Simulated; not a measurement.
Computed with an electronic-structure code on PBE0-D4/def2-TZVP structures; ΔE is electronic, products minus reactants. CBS: MP2 limit from def2 TZ/QZ plus the TZ coupled-cluster correction, frozen cores. DFT in def2-TZVPP. For Ge outer-core shells are correlated without core-valence functions, which leaves a few kJ/mol of doubt a bond. Scalar relativity is left out up to krypton. One conformer a species, not always the lowest.

Consider the formal exchange of groups at a Ge–C bond: `[CH3][GeH]([CH3])[PH2]` + `FC([SiH3])Cl` → `[CH3][GeH]([SiH3])[PH2]` + `CC(F)Cl`.

`[CH3][GeH]([CH3])[PH2]`:

Z-matrix (Å, degrees):
```
C
Ge 1 1.956
H 1 1.091 2 110.6
H 1 1.091 2 110.2 3 120.1
H 1 1.092 2 110.2 3 -120.2
C 2 1.956 1 110.5 3 179.2
P 2 2.329 1 107.9 3 -57.2
H 2 1.545 1 109.6 3 58.4
H 6 1.091 2 110.0 1 60.3
H 6 1.092 2 110.3 1 -59.6
H 6 1.091 2 110.5 1 -179.8
H 7 1.421 2 94.1 1 -168.7
H 7 1.422 2 93.6 1 -75.4
```

`FC([SiH3])Cl`:

Z-matrix (Å, degrees):
```
C
Si 1 1.908
Cl 1 1.781 2 108.9
F 1 1.369 2 110.8 3 120.1
H 1 1.092 2 114.1 3 -117.9
H 2 1.482 1 107.7 3 61.8
H 2 1.481 1 108.1 3 -58.6
H 2 1.485 1 108.5 3 -178.9
```

`[CH3][GeH]([SiH3])[PH2]`:

Cartesian coordinates in Å:
```
C 0.714 -0.123 -1.864
Ge -0.486 -0.368 -0.334
Si 0.712 -0.627 1.707
P -1.913 1.474 -0.248
H 0.132 0.017 -2.776
H 1.346 0.754 -1.712
H 1.354 -0.998 -1.985
H -1.387 -1.597 -0.585
H 1.527 0.594 1.953
H 1.624 -1.803 1.672
H -0.242 -0.795 2.836
H -2.452 1.136 1.023
H -0.930 2.335 0.313
```

`CC(F)Cl`:

Cartesian coordinates in Å:
```
C 0.609 -0.343 0.404
C -0.475 0.411 -0.306
F -1.490 0.696 0.557
Cl -1.138 -0.540 -1.661
H 1.429 -0.557 -0.280
H 0.983 0.264 1.232
H 0.216 -1.282 0.796
H -0.134 1.351 -0.742
```

```json
{"level": "PBE", "ΔE (kJ/mol)": "-40.6"}
{"level": "CCSD/CBS(def2)", "ΔE (kJ/mol)": "-33.4"}
```

**Question.** What does CCSD(T)/CBS give? (Best estimate.)

**Answer.** The program gave: -33.3 kJ/mol. The listed levels differ from it by -7.3, -0.1 kJ/mol.

Largest T1 diagnostic among the species: 0.012.

CCSD(T)/CBS has its own doubt, a few kJ/mol and more with outer-core shells, so smaller differences from it don't rank the levels.

Wall times of runs on species here (8 to 13 atoms): PBE0-D4/def2-TZVPP single point (4 runs), 2.1 to 4.7 s each; PBE0-D4/def2-TZVP relaxation (4 runs), 16 to 48 s each; CCSD(T)/def2-TZVPP single point (4 runs), 43 s to 4.5 min each; PBE0-D4/def2-TZVP vibrational analysis (3 runs), 86 s to 1.8 min each. They ran on 2 to 4 threads of various AMD EPYC, Arm Neoverse and Intel Xeon processors (where recorded). Some hosts were shared, so the times are rough. The program was a development build.
